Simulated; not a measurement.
Po+, 83 electrons, occupied as [Hg] 6p3. Method: scalar-relativistic Kohn-Sham, LB94 model potential, spin-polarised, spherical densities, finite nucleus; open shells are filled with parallel spins first (spin-orbit coupling, left out, can overturn this in heavy ions); Fermi nuclear charge, rms radius 5.5628 fm; computed with a radial shooting solver on a logarithmic mesh with Libxc functionals.

Normalised radial functions P(r) = r R(r), r in bohr:

```
   r/bohr * 5d down, o 6p up (the largest magnitude, 1.05, reaches the edge; | marks zero, & curves that meet)
0.0006971                             &
0.0008115                             &
0.0009448                             &
   0.0011                             &
  0.00128                             &
 0.001491                             &
 0.001735                             &
 0.002004                             &
 0.002333                             &
 0.002716                             &
 0.003162                             &
 0.003681                             &
 0.004285                             &
 0.004989                             &
 0.005808                             &
 0.006761                             *o
 0.007871                             *o
 0.009163                             *o
  0.01067                             *o
  0.01242                             *o
  0.01446                             * o
  0.01683                             |*o
  0.01959                             |*o
  0.02263                             |* o
  0.02634                             | *o
  0.03067                             | *o
   0.0357                             |  &
  0.04156                             |  o*
  0.04838                             | o  *
  0.05633                             |o    *
  0.06557                             o       *
  0.07634                            o|        *
  0.08887                           o |         *
   0.1035                         o   |        *
   0.1204                         o   |       *
   0.1402                         o   |     *
   0.1632                           o | *
     0.19                           * o
   0.2212                      *      | o
   0.2555                  *          |    o
   0.2974               *             |     o
   0.3463                *            |    o
   0.4031                   *         |  o
   0.4693                          * o|
   0.5463                        o    |    *
    0.636                     o       |             *
   0.7404                    o        |                    *
   0.8619                      o      |                         *
    1.003                          o  |                          *
    1.168                             | o                       *
     1.36                             |       o             *
    1.583                             |            o   *
    1.843                             |           *    o
    2.146                             |       *         o
    2.498                             |    *            o
    2.885                             | *             o
    3.358                             |*          o
     3.91                             *        o
    4.551                             *     o
    5.299                             *  o
    6.168                             * o
    7.181                             *o
     8.36                             &
```

5d down: eigenvalue -48.843 eV, 2 radial nodes at r = 0.176, 0.499 bohr, <r> = 1.17 bohr, 90 % of the charge inside 1.74 bohr. 6p up: eigenvalue -18.221 eV, 4 radial nodes at r = 0.0669, 0.192, 0.453, 1.10 bohr, <r> = 2.57 bohr, 90 % of the charge inside 3.78 bohr.

Run time: the run behind this needed 0.25 s on one thread (processor not recorded).
